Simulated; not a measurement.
Consider the formal exchange of groups at a B–Si bond: `CB(F)[SiH3]` + silanol → `CB(F)[SiH2]O` + SiH₄.

Computed with an electronic-structure code on PBE0-D4/def2-TZVP structures; ΔE is electronic, products minus reactants. CBS: MP2 limit from def2 TZ/QZ plus the TZ coupled-cluster correction, frozen cores. This one scheme is used for every species. Each species was taken in one conformer, which may not be the lowest.

`CB(F)[SiH3]`:

Z-matrix (Å, degrees):
```
C
B 1 1.557
H 1 1.096 2 109.9
H 1 1.092 2 113.7 3 122.6
H 1 1.096 2 109.8 3 -114.9
F 2 1.332 1 118.9 3 -123.0
Si 2 2.045 1 124.9 3 57.2
H 7 1.490 2 110.4 1 -122.3
H 7 1.490 2 110.2 1 118.7
H 7 1.489 2 111.8 1 -1.7
```

`O[SiH3]`:

Cartesian coordinates in Å:
```
O 0.863 -0.810 0.492
Si -0.314 0.240 0.014
H 1.491 -1.108 -0.167
H 0.261 1.507 -0.514
H -1.123 0.520 1.223
H -1.177 -0.348 -1.047
```

`CB(F)[SiH2]O`:

```xyz
11

C     0.289    0.342   -1.645
B    -0.755   -0.085   -0.570
F    -2.030   -0.222   -0.938
Si   -0.336   -0.423    1.402
O     1.284   -0.323    1.742
H     0.534    1.401   -1.479
H    -0.075    0.242   -2.670
H     1.233   -0.198   -1.531
H    -0.731   -1.802    1.791
H    -1.117    0.533    2.246
H     1.703    0.533    1.652
```

SiH₄:

```xyz
5

Si    0.000    0.000    0.000
H     1.075    0.039    1.023
H    -0.184    1.356   -0.576
H    -1.268   -0.445    0.631
H     0.376   -0.949   -1.078
```

| level | ΔE (eV) |
| --- | --- |
| HF/def2-TZVPP | 0.06 |
| HF/CBS(def2) | 0.07 |

What does CCSD(T)/CBS give? (Estimate.)

The program gave: +0.06 eV. The listed levels differ from it by 0.00, 0.01 eV.

Largest T1 diagnostic among the species: 0.013.

CCSD(T)/CBS has its own doubt, a few kJ/mol and more with outer-core shells, so smaller differences from it don't rank the levels.

Wall times of runs on species here (5 to 11 atoms): PBE0-D4/def2-TZVPP single point (4 runs), 0.45 to 3.4 s each on 2 to 4 threads; PBE0-D4/def2-TZVP relaxation (4 runs), 2 to 56 s each on 2 to 4 threads; PBE0-D4/def2-TZVP vibrational analysis (3 runs), 9 s to 2.4 min each on 2 threads; CCSD(T)/def2-TZVPP single point (4 runs), 1 s to 2.6 min each on 2 to 4 threads. The processor was Arm Neoverse V2 (where recorded). Some hosts were shared, so the times are rough. The program was a development build.
